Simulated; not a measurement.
The gradient vanishes at this geometry of SbH3.

```xyz
4

Sb     0.0000     0.0000     0.0000
H     -0.8280     0.0000     1.4342
H     -0.8280     0.0000    -1.4342
H      1.6560     0.0000     0.0000
```
Charge 0, spin multiplicity 1.

Question: Is this stationary point a minimum or a saddle point for PBE-D3(BJ)/def2-TZVP with def2 ECPs, restricted? Give the evidence from the Hessian.

Answer: First-order saddle, 1113i cm⁻¹. Harmonic wavenumbers (cm⁻¹): 1113i, 687, 687, 2086, 2148, 2148. The lowest imaginary mode moves mainly H2, H3, H4. Stepping along it and relaxing lowers the energy by 192.7 kJ/mol: the bonds are kept, in a shape that is pyramidal, angles summing to 272° (that point against this one: H–Sb 1.72 against 1.66 Å; sorted bond angles differing by up to 29°), and the point group is then C3v (minimum). The finite-difference Hessian keeps the D3 coordination weights fixed.
